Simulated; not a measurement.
`[NH]=[V]([NH2])([NH2])[NH2]` + dimethylamine → `C[N](C)[V](=[NH])([NH2])[NH2]` + NH₃  (ligand exchange at a V–N bond)

Isolated molecules relaxed with PBE0-D4/def2-TZVP; ΔE leaves out vibrations. CCSD(T)/CBS adds triple-zeta CCSD(T) − MP2 to the extrapolated MP2 energy (def2 sets, frozen cores). This one scheme is used for every species. Functionals use def2-TZVPP. For V outer-core shells are correlated without core-valence functions, which leaves a few kJ/mol of doubt a bond. Scalar relativity is left out up to krypton. Each species was taken in one conformer, which may not be the lowest.

CCSD(T)/CBS gives -29.4 kJ/mol.

(1) Another level gave -24.3 kJ/mol. Which?
A. LC-ωPBE/def2-TZVPP
B. CAM-B3LYP-D4/def2-TZVPP
C. B97M-V/def2-TZVPP
D. MP2/def2-TZVPP

Largest T1 diagnostic among the species: 0.032, so the coupled-cluster value is less sure than usual.

Answers

(1) C. B97M-V -24.3, MP2/def2-TZVPP -41.5, LC-ωPBE -10.1, CAM-B3LYP-D4 -16.8 kJ/mol.

From r2SCAN to r2SCAN0 (25 % exact exchange), in def2-TZVPP and without D4, ΔE moves by +4.5 kJ/mol. The D4 term adds −10.7 kJ/mol with B3LYP and −6.7 kJ/mol with PBE0; it sums over pairs of atoms, weighted by their polarisabilities, and B3LYP, whose exchange is more repulsive, gets the larger term. Leaving LDA and LC-ωPBE aside and taking each functional with its dispersion term where it has one, the values, not all of them listed here, spread over 9.2 kJ/mol, from PBE-QIDH to BHLYP-D4. LDA lies −8.7 kJ/mol from PBE without D4.

B3LYP here is the variant with VWN-RPA as its local correlation; programs differ in this.

CCSD(T)/CBS has its own doubt, a few kJ/mol and more with outer-core shells, so smaller differences from it don't rank the levels.

Wall-clock times of runs on species here (4 to 18 atoms): BHLYP-D4/def2-TZVPP single point (4 runs), 0.97 to 11 s each on 2 to 3 threads, plus one NVIDIA H100 GPU for one of the runs; PBE0-D4/def2-TZVP vibrational analysis (3 runs), 7.5 s to 3.1 min each on 2 threads, plus one NVIDIA H100 GPU for one of the runs. The processor was AMD EPYC 7R13 (where recorded). Some hosts and some GPUs were shared with other jobs. The program was a development build.
